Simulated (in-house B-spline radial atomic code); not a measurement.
The outermost shell (largest non-relativistic mean radius) with and without relativity; Dirac values are averaged over j. Computed with an all-electron radial atomic-structure program (B-spline basis): non-relativistic Hartree-Fock and Dirac-Hartree-Fock, averages of the configuration (point nuclei without relativity, finite nuclei with it).

| ion | configuration | outermost shell | radius non-relativistic (bohr) | radius Dirac (bohr) | radius change (%) | level non-relativistic (eV) | level Dirac (eV) | spin-orbit splitting (eV) |
| --- | --- | --- | --- | --- | --- | --- | --- | --- |
| Cr5+ | [Ar] 3d1 | 3d | 0.94795 | 0.9506 | 0.28021 | -91.032 | -90.655 | 0.12603 |
| Ni5+ | [Ar] 3d5 | 3d | 0.78861 | 0.79094 | 0.29525 | -106.153 | -105.62 | 0.31868 |
| Zn5+ | [Ar] 3d7 | 3d | 0.72844 | 0.73065 | 0.30277 | -113.419 | -112.79 | 0.47352 |
| Br5+ | [Ar] 3d10 4s2 | 4s | 1.5135 | 1.491 | -1.4848 | -84.269 | -85.551 | - |
| Cd5+ | [Kr] 4d7 | 4d | 1.1056 | 1.1119 | 0.56978 | -90.505 | -89.549 | 0.90408 |
| Os5+ | [Xe] 4f14 5d3 | 5d | 1.462 | 1.4783 | 1.11 | -70.675 | -69.082 | 1.4008 |
| Hg5+ | [Xe] 4f14 5d7 | 5d | 1.2819 | 1.2939 | 0.93594 | -82.467 | -80.611 | 2.3716 |
| Po5+ | [Xe] 4f14 5d10 6s1 | 6s | 2.0656 | 1.8661 | -9.6574 | -62.177 | -69.417 | - |
| Es5+ | [Rn] 5f8 | 6p | 1.5753 | 1.4778 | -6.1894 | -84.114 | -90.287 | 18.298 |
| Fm5+ | [Rn] 5f9 | 6p | 1.5557 | 1.455 | -6.4713 | -85.187 | -91.849 | 19.462 |
| Db5+ | [Rn] 5f14 | 6p | 1.469 | 1.3531 | -7.8949 | -90.168 | -99.534 | 26.215 |

Timing: 22 timed runs behind this took 0.04 to 2.1 s of wall time each (median 0.36 s), on one thread (processor not recorded).
